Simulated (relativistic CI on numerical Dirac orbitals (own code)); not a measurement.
Calculated at this level of theory: Dirac-Coulomb-Breit CI, KLI orbitals optimised for each configuration, model QED (radiative potential, 1s self-energy scaled to tabulated hydrogen-like ionisation energies up to Z = 110 and extrapolated), unscaled Slater integrals (own radial code, finite nucleus).

The strongest absorption lines from the ground level of an ion, among the configurations computed and to levels below about 7260 eV (vacuum wavelength in Å, gf): 2.4207 (0.15), 2.4324 (0.13), 2.4334 (0.11), 2.6970 (0.18), 2.6979 (0.32), 3.6728 (0.25), 10.433 (1.7), 59.625 (0.14).

Which ion is it?
A. Cn LXXXIV
B. Cn LXXXII
C. Cn LXXXVI
D. Db LXXVII

A. Cn LXXXIV has 29 electrons and the ground level 3d10 4s 2S_1/2; the strongest line goes to 3d10 4p 2P°_3/2. The pattern of lines fixes the number of electrons, and along that sequence the line energies rise steadily with the charge (about as its square where n changes within one kind of shell, about linearly where n is kept but much faster in heavy ions where fine structure, which grows about as Z⁴, sets the gap, and irregularly where shells cross), which fixes Z. Configurations outside the model, such as inner-shell arrays, can give stronger lines. At this charge energies of transitions that change n are usually good to better than 1 %, and those within a shell (Δn = 0) to a few per cent.

LS names give the leading component of a level, which can be under half, so a name can repeat, a term be missing and a line seem to break the LS rules.

Run time: the calculation behind this needed 1.1 s of wall time on one thread (processor not recorded).
